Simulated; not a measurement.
Reactions of C$_{2}$H$_{7}$BFNSi, SMILES `C=C([SiH3])NBF`.

Program: an electronic-structure code. Geometries: PBE0-D4/def2-TZVP. ΔE: electronic, gas phase. CCSD(T)/CBS adds triple-zeta CCSD(T) − MP2 to the extrapolated MP2 energy (def2 sets, frozen cores). This one scheme is used for every species. Functionals use def2-TZVPP. For As, Se outer-core shells are correlated without core-valence functions, which leaves a few kJ/mol of doubt a bond. Scalar relativity is left out up to krypton. Each species was taken in one conformer, which may not be the lowest.

```tsv
reaction	B2PLYP (kJ/mol)	CCSD(T)/CBS(def2) (kJ/mol)
`C=C([SiH3])NBF` + acetic acid → `CC(=O)OBF` + `C=C(N)[SiH3]`	20	23
`C=C([SiH3])NBF` + `FCCl` → `FBC(F)Cl` + `C=C(N)[SiH3]`	139	140
`C=C([SiH3])NBF` + `[AlH2][N]([SiH3])[SiH3]` → `FBN([SiH3])[SiH3]` + `C=C([SiH3])[NH][AlH2]`	17	18
`C=C([SiH3])NBF` + arsine → `FB[AsH2]` + `C=C(N)[SiH3]`	126	125
`C=C([SiH3])NBF` + H₂O → `OBF` + `C=C(N)[SiH3]`	-21	-11
`C=C([SiH3])NBF` + `BS` → `BSC(=C)[SiH3]` + `NBF`	-14	-18
`C=C([SiH3])NBF` + `CC(N)O` → `NC(O)BF` + `C=C([SiH3])NC`	193	197
`C=C([SiH3])NBF` + `OBO` → `OBOBF` + `C=C(N)[SiH3]`	9	13
`C=C([SiH3])NBF` + H₂Se → `C=C([SiH3])[SeH]` + `NBF`	-14	-16
`C=C([SiH3])NBF` + `C[SeH]` → `FB[SeH]` + `C=C([SiH3])NC`	91	89
```

Largest T1 diagnostic: 0.015, for `BS`.

Wall times of runs on species here (3 to 14 atoms): PBE0-D4/def2-TZVPP single point (25 runs), 0.2 to 6 s each; PBE0-D4/def2-TZVP vibrational analysis (18 runs), 0.8 s to 2.5 min each. They ran on 2 to 4 threads of various AMD EPYC, Arm Neoverse and Intel Xeon processors (where recorded). Some hosts were shared, so the times are rough. The program was a development build.
